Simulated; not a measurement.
One start relaxed at several levels (unnamed code in def2-TZVP with def2 ECPs; PBE unrestricted, r2SCAN unrestricted, B3LYP (VWN5) unrestricted, PBE0 unrestricted): SnBr4, multiplicity 1.

```xyz
5

Br    -0.9556     2.2707    -0.7752
Sn     0.0035    -0.0099     0.0094
Br    -1.7318    -1.8042    -0.3792
Br     0.5856     0.0985     2.4799
Br     2.0983    -0.5551    -1.3348
```
Charge 0, spin multiplicity 1.

Bonds are judged by distance (1.2 times the sum of covalent radii, 1.32 for bridging hydrogen, 1.5 where pieces are held stiffly; atoms across a flat four-ring of two O, N, S or halogen bridges, and doubly bridged s-block atoms, are not joined).

| level | first stationary point | lowering from it (kcal/mol) | final structure | point group | Br–Sn bonds (Å) | lowest mode (cm⁻¹) | rough cost (core-s, shared machine) |
|---|---|---|---|---|---|---|---|
| PBE | minimum | 0.0 | same bonds, tetrahedral | Td | 2.478 | 55 | 300 |
| r2SCAN | minimum | 0.0 | same bonds, tetrahedral | Td | 2.454 | 58 | 500 |
| B3LYP (VWN5) | minimum | 0.0 | same bonds, tetrahedral | Td | 2.478 | 58 | 900 |
| PBE0 | minimum | 0.0 | same bonds, tetrahedral | Td | 2.448 | 58 | 1000 |

No other multiplicity that converged ends lower. At the end point <S²> = 0.00. Spin–orbit coupling is left out, which matters for heavy atoms.
